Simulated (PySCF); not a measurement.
**Am⁺: excitation energy**

Am⁺ [Rn] 5f7 7s1 (9S) → Am⁺ [Rn] 5f6 7s2 (7F), as a difference of total energies. All numbers are calculated (PySCF 2.14, scalar relativity by spin-free X2C-1e, in ANO-RCC-VTZP (9s8p6d4f2g1h, 120 functions)). The calculations carry no spin-orbit coupling.

```json
{"method": "UHF", "excitation energy (eV)": "1.949"}
{"method": "PW91", "excitation energy (eV)": "3.335"}
{"method": "MN15", "excitation energy (eV)": "2.167"}
```
